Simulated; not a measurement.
Reactions of C2H6BFOSi (`OC1([SiH2]F)BC1`).

Gas-phase electronic energies from the program, PBE0-D4/def2-TZVP geometries. CBS: MP2 limit from def2 TZ/QZ plus the TZ coupled-cluster correction, frozen cores. This one scheme is used for every species. DFT in def2-TZVPP. def2 core potentials past Kr. For I outer-core shells are correlated without core-valence functions, which leaves a few kJ/mol of doubt a bond. One conformer a species, not always the lowest.

```
                                                                  reaction  r2SCAN-D4 (kcal/mol)  CCSD(T)/CBS(def2) (kcal/mol)
                       `OC1([SiH2]F)BC1` + `OI` → `F[SiH2]I` + `OC1(O)BC1`                 -42.4                         -40.7
                   `OC1([SiH2]F)BC1` + `COCO` → `OC[SiH2]F` + `COC1(O)BC1`                   7.4                           8.0
               `OC1([SiH2]F)BC1` + `[SiH3]S` → `F[SiH2]S[SiH3]` + `OC1BC1`                 -14.1                         -14.1
                      `OC1([SiH2]F)BC1` + CH₃OH → `COC1(O)BC1` + `F[SiH3]`                  10.9                          12.0
                       `OC1([SiH2]F)BC1` + `BO` → `B[SiH2]F` + `OC1(O)BC1`                  54.4                          55.7
          `OC1([SiH2]F)BC1` + `[AlH2][SH]` → `F[SiH2][S][AlH2]` + `OC1BC1`                 -14.1                         -14.2
           `OC1([SiH2]F)BC1` + `CO[SiH2]S` → `CO[SiH2]S[SiH2]F` + `OC1BC1`                 -14.6                         -14.4
`OC1([SiH2]F)BC1` + `C1[SiH2][SiH2]1` → `F[SiH2][SiH]1C[SiH2]1` + `OC1BC1`                   0.7                           1.4
   `OC1([SiH2]F)BC1` + `O[SiH2][SiH3]` → `F[SiH2]O[SiH2][SiH3]` + `OC1BC1`                 -27.4                         -28.5
           `OC1([SiH2]F)BC1` + `O[SiH2]S` → `F[SiH2][SiH2]S` + `OC1(O)BC1`                  38.9                          41.4
```

Largest T1 diagnostic: 0.014, for `BO`.

Wall times of runs on species here (3 to 13 atoms): PBE0-D4/def2-TZVPP single point (24 runs), 0.45 to 7.5 s each on 2 to 4 threads, plus one NVIDIA H100 GPU for one of the runs; PBE0-D4/def2-TZVP vibrational analysis (18 runs), 5 s to 8.5 min each on 2 to 4 threads, plus one NVIDIA H100 GPU for one of the runs. They ran on various AMD EPYC, Arm Neoverse and Intel Xeon processors (where recorded). Some hosts and some GPUs were shared with other jobs. The program was a development build.
